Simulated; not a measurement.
Reaction (redistribution): `C=[N][AlH][SiH3]` + `F[SiH]([SiH3])[SiH3]` → `C=[N][Al]([SiH3])[SiH3]` + `F[SiH2][SiH3]`

Isolated molecules relaxed with PBE0-D4/def2-TZVP; ΔE leaves out vibrations. CCSD(T)/CBS is the MP2 limit (def2-TZVPP, def2-QZVPP) plus CCSD(T) − MP2 in def2-TZVPP, frozen cores. DFT in def2-TZVPP. One conformer a species, not always the lowest.

Task: Is it downhill or uphill in electronic energy at CCSD(T)/CBS, and by how much? (An estimate is asked.)

Result: the program gave: Downhill: ΔE = -13.4 kJ/mol.

Task: What do these levels give: PBE-D4, r2SCAN-D4, BHLYP-D4, ωB97M-V, r2SCAN, r2SCAN0, BHLYP, HF/def2-SVP, CCSD(T)/def2-SVP, MP2/def2-TZVPP, HF/def2-QZVPP, CCSD/CBS(def2)? (Estimate.)

Result: The calculation gave: PBE-D4 -12.5, r2SCAN-D4 -12.5, BHLYP-D4 -11.2, ωB97M-V -10.2, r2SCAN -12.6, r2SCAN0 -12.9, BHLYP -13.4, HF/def2-SVP -13.9, CCSD(T)/def2-SVP -16.2, MP2/def2-TZVPP -14.8, HF/def2-QZVPP -13.7, CCSD/CBS(def2) -13.1 kJ/mol.

Task: What do rigid-rotor, harmonic-oscillator terms from PBE0-D4/def2-TZVP frequencies (298.15 K, 1 bar) make of the CCSD(T)/CBS value? (Best estimate.)

Result: the program gave: ΔZPE = +2.8 kJ/mol, ΔH = -10.2 kJ/mol, ΔS = 6 J/(mol·K), ΔG = -12.0 kJ/mol. Modes under 50 cm⁻¹ make the entropy rough.

Largest T1 diagnostic among the species: 0.016.

Leaving LDA and LC-ωPBE aside and taking each functional with its dispersion term where it has one, the values, not all of them listed here, spread over 13.7 kJ/mol, from PBE-QIDH to B97M-V.

Wall-clock times of runs on species here (8 to 13 atoms): PBE-D4/def2-TZVPP single point (4 runs), 1.4 to 3 s each; BHLYP-D4/def2-TZVPP single point (4 runs), 1.4 to 5.5 s each; wB97M-V/def2-TZVPP single point (4 runs), 4.7 to 15 s each; PBE0-D4/def2-TZVP relaxation (4 runs), 8.5 s to 7.6 min each. They ran on 2 to 4 threads of Arm Neoverse V2 or Intel Xeon 6975P-C (where recorded). Some hosts were shared, so the times are rough. The program was a development build.
